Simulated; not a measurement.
All-electron atom: neutral dubnium in [Rn] 5f13 6d2 7s2 7p2 (not the ground configuration). Calculated with a radial shooting solver on a logarithmic mesh with Libxc functionals: scalar-relativistic Kohn-Sham, PBEsol, spin-polarised, spherical densities, point nucleus; open shells are filled with parallel spins first (spin-orbit coupling, left out, can overturn this in heavy ions).

X-ray form factor f0, the Fourier transform of the density (f0(0) = 105):

| sin(theta)/lambda (1/angstrom) | f0 (electrons) |
|---|---|
| 0.05 | 103.212 |
| 0.1 | 99.075 |
| 0.15 | 94.309 |
| 0.2 | 89.544 |
| 0.25 | 84.851 |
| 0.3 | 80.250 |
| 0.4 | 71.601 |
| 0.5 | 64.082 |
| 0.6 | 57.804 |
| 0.8 | 48.244 |
| 1 | 41.360 |
| 1.25 | 34.982 |
| 1.5 | 29.978 |
| 2 | 22.147 |

Timing: the calculation behind this took 0.4 s on one thread (processor not recorded).
